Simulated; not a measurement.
CH7FGeOSi (`CO[SiH](F)[GeH3]`). Total charge 0; spin multiplicity 1.

```
atom   x (Å)   y (Å)   z (Å)
  C1  -1.652  -1.042  -1.223
  O2  -0.463  -0.762  -0.511
 Si3  -0.188   0.594   0.346
  F4  -1.117   0.629   1.652
 Ge5   2.092   0.547   1.003
  H6  -1.427  -1.787  -1.987
  H7  -2.417  -1.442  -0.552
  H8  -2.047  -0.145  -1.714
  H9  -0.596   1.783  -0.452
 H10   2.995   0.582  -0.240
 H11   2.420   1.770   1.875
 H12   2.399  -0.727   1.804
```

Q: List the harmonic frequencies (cm⁻¹, unscaled) at PBE0-D4/def2-TZVP. (Best estimate.)

A: The calculation gave: 71, 73, 89, 106, 153, 225, 316, 379, 461, 493, 768, 778, 831, 844, 874, 884, 905, 1145, 1180, 1216, 1480, 1491, 1501, 2149, 2156, 2162, 2196, 3025, 3097, 3131.

Q: Is this a minimum?

A: Yes, all 30 modes are real.

Q: Give the ideal-gas thermochemistry at 298.15 K and 1 bar (rigid rotor, harmonic oscillator; point group C1, symmetry number 1).

A: Zero-point energy 204.4 kJ/mol; H(298) − E = 230.1 kJ/mol; entropy 395.6 J/(mol·K), of which translation 171.7, rotation 119.2, vibration 104.7; G(298) − E = 112.1 kJ/mol. Modes under 100 cm⁻¹ are hindered rotations or soft bends, so the harmonic entropy is rough.

Q: Rotational constants (cm⁻¹)?

A: 0.1517, 0.03952, 0.03324.

Wall times of runs on this molecule (12 atoms): PBE0-D4/def2-TZVP relaxation, 54 s; PBE0-D4/def2-TZVP vibrational analysis, 4.3 min. They ran on 4 threads of Arm Neoverse V1. The hosts were shared with other jobs. The program was a development build.
